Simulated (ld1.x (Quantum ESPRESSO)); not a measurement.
Pseudopotential generation for Np (Z = 93): TM, LDA (PZ), scalar-relativistic.

ld1.x (Quantum ESPRESSO) 7.5 was run on this input:

```
&input
   title='Np', zed=93., rel=1, dft='PZ', iswitch=3,
   config='[Rn] 5f4 6d1 7s1 7p1',
   nld=4, rlderiv=4.45, eminld=-2.0, emaxld=5.0, deld=0.02
 /
 &inputp
   pseudotype=2, tm=.true., lloc=-1, rcloc=4.05,
   nlcc=.false.,
   file_pseudopw='Np.UPF', file_wfcaegen='ae.wfc', file_wfcncgen='nc.wfc', file_beta='beta', file_chi='chi'
 /
4
7S  1  0   1.00   0.00  3.55  3.55  0.0
7P  2  1   1.00   0.00  4.10  4.10  0.0
6D  3  2   1.00   0.00  2.95  2.95  0.0
5F  4  3   4.00   0.00  1.80  1.80  0.0
 &test
   configts(1)='5f4 6d1 7s1 7p1'
 /
```

Command:

```bash
ld1.x < Np.in > Np.out
```

Resulting log (shortened: banner, matrices, multipoles, cross overlaps and the repeated all-electron block are left out):

```
Program LD1 v.7.5
     --------------------------- All-electron run ----------------------------

     Np
     scalar relativistic calculation

     atomic number is 93.00
     dft =PZ   lsd =0 sic =0 latt =0  beta=0.20 tr2=1.0E-14
     Exchange-correlation= PZ
                           (   1   1   0   0   0   0   0)
     mesh =1293 r(mesh) = 101.23054 a.u. xmin = -7.00 dx = 0.01250
     1 Ry =  13.60569312 eV, c = 137.03599908

     n l     nl                  e(Ry)          e(Ha)          e(eV)
     1 0     1S 1( 2.00)     -8756.8810     -4378.4405   -119143.4358
     2 0     2S 1( 2.00)     -1644.3368      -822.1684    -22372.3424
     2 1     2P 1( 6.00)     -1360.3958      -680.1979    -18509.1273
     3 0     3S 1( 2.00)      -416.7696      -208.3848     -5670.4390
     3 1     3P 1( 6.00)      -338.2215      -169.1108     -4601.7379
     4 0     4S 1( 2.00)      -106.9836       -53.4918     -1455.5860
     4 1     4P 1( 6.00)       -81.3490       -40.6745     -1106.8090
     3 2     3D 1(10.00)      -271.3889      -135.6944     -3692.4337
     5 0     5S 1( 2.00)       -24.0743       -12.0372      -327.5477
     5 1     5P 1( 6.00)       -16.0779        -8.0390      -218.7514
     4 2     4D 1(10.00)       -56.0197       -28.0099      -762.1873
     6 0     6S 1( 2.00)        -3.7955        -1.8977       -51.6398
     5 2     5D 1(10.00)        -7.7993        -3.8997      -106.1150
     4 3     4F 1(14.00)       -29.2947       -14.6474      -398.5754
     6 1     6P 1( 6.00)        -1.8790        -0.9395       -25.5656
     5 3     5F 1( 4.00)        -0.4293        -0.2147        -5.8411
     6 2     6D 1( 1.00)        -0.2607        -0.1304        -3.5475
     7 0     7S 1( 1.00)        -0.3963        -0.1981        -5.3918
     7 1     7P 1( 1.00)        -0.1387        -0.0694        -1.8878

     final scf error:  3.9E-15 reached in  31 iterations

     Etot =  -57505.868920 Ry,  -28752.934460 Ha, -782407.205297 eV

     Ekin =   68025.838063 Ry,   34012.919032 Ha,  925538.677120 eV
     Encl = -145952.124132 Ry,  -72976.062066 Ha,-1985779.811596 eV
     Eh   =   21354.379568 Ry,   10677.189784 Ha,  290541.135238 eV
     Exc  =    -933.962419 Ry,    -466.981209 Ha,  -12707.206058 eV

     normalization and overlap integrals

     s(1S/1S) =  1.000000  <r> =   0.0134  <r2> =    0.0003  r(max) =   0.0080
     s(2S/2S) =  1.000000  <r> =   0.0564  <r2> =    0.0038  r(max) =   0.0476
     s(2P/2P) =  1.000000  <r> =   0.0527  <r2> =    0.0034  r(max) =   0.0410
     s(3S/3S) =  1.000000  <r> =   0.1455  <r2> =    0.0243  r(max) =   0.1343
     s(3P/3P) =  1.000000  <r> =   0.1500  <r2> =    0.0261  r(max) =   0.1377
     s(4S/4S) =  1.000000  <r> =   0.3147  <r2> =    0.1117  r(max) =   0.2989
     s(4P/4P) =  1.000000  <r> =   0.3397  <r2> =    0.1310  r(max) =   0.3222
     s(3D/3D) =  1.000000  <r> =   0.1365  <r2> =    0.0218  r(max) =   0.1127
     s(5S/5S) =  1.000000  <r> =   0.6521  <r2> =    0.4753  r(max) =   0.6172
     s(5P/5P) =  1.000000  <r> =   0.7353  <r2> =    0.6067  r(max) =   0.6907
     s(4D/4D) =  1.000000  <r> =   0.3522  <r2> =    0.1427  r(max) =   0.3222
     s(6S/6S) =  1.000000  <r> =   1.4339  <r2> =    2.2968  r(max) =   1.3066
     s(5D/5D) =  1.000000  <r> =   0.8617  <r2> =    0.8431  r(max) =   0.7826
     s(4F/4F) =  1.000000  <r> =   0.3474  <r2> =    0.1411  r(max) =   0.2808
     s(6P/6P) =  1.000000  <r> =   1.7779  <r2> =    3.5598  r(max) =   1.5760
     s(5F/5F) =  1.000000  <r> =   1.4025  <r2> =    2.4595  r(max) =   1.0176
     s(6D/6D) =  1.000000  <r> =   3.0812  <r2> =   11.3043  r(max) =   2.3219
     s(7S/7S) =  1.000000  <r> =   3.8680  <r2> =   16.8973  r(max) =   3.3364
     s(7P/7P) =  1.000000  <r> =   5.6850  <r2> =   36.8340  r(max) =   4.7346

     ------------------------ End of All-electron run ------------------------

     --------------------- Generating NC pseudopotential ---------------------

      Generating local potential from pseudized AE potential:
      Matching radius rcloc =   4.0500

      Local pseudo, rcloc= 4.024 Estimated cut-off energy=     1.50 Ry

      Wfc   7S  rcut= 3.552  Using Troullier-Martins method

      Wfc   7P  rcut= 4.126  Using Troullier-Martins method

      Wfc   6D  rcut= 2.981  Using Troullier-Martins method

      Wfc   5F  rcut= 1.808  Using Troullier-Martins method

     ------------------- End of pseudopotential generation -------------------

     Computing logarithmic derivative in   4.47573
     Computing logarithmic derivative in   4.47573
     Computing the partial wave expansion
     R is outside the sphere for l=    0 j= 0.00
     R is outside the sphere for l=    1 j= 0.00
     R is outside the sphere for l=    2 j= 0.00
     R is outside the sphere for l=    3 j= 0.00

     ---------------------- Testing the pseudopotential ----------------------

     Np
     scalar relativistic calculation

     atomic number is 93.00   valence charge is  7.00
     dft =PZ   lsd =0 sic =0 latt =0  beta=0.20 tr2=1.0E-14
     mesh =1293 r(mesh) = 101.23054 xmin = -7.00 dx = 0.01250

     n l     nl             e AE (Ry)        e PS (Ry)    De AE-PS (Ry)
     4 3     5F   1( 4.00)       -0.42931       -0.42931       -0.00000
     3 2     6D   1( 1.00)       -0.26074       -0.26074        0.00000
     1 0     7S   1( 1.00)       -0.39629       -0.39629        0.00000
     2 1     7P   1( 1.00)       -0.13875       -0.13875       -0.00000

     eps = 5.8E-15  iter =  5

     Etot =  -57505.868920 Ry,  -28752.934460 Ha, -782407.205297 eV
     Etotps =   -20.254227 Ry,     -10.127113 Ha,    -275.572793 eV

     Ekin =      47.346148 Ry,      23.673074 Ha,     644.177165 eV
     Encl =     -43.400785 Ry,     -21.700392 Ha,    -590.497759 eV
     Ehrt =      19.072525 Ry,       9.536262 Ha,     259.494921 eV
     Ecxc =      -4.348079 Ry,      -2.174039 Ha,     -59.158624 eV
     Epseu=     -38.924037 Ry,     -19.462018 Ha,    -529.588497 eV

     ---------------------- End of pseudopotential test ----------------------
```

Generation and configuration tests took about 3.9 s on one core of a shared server CPU.
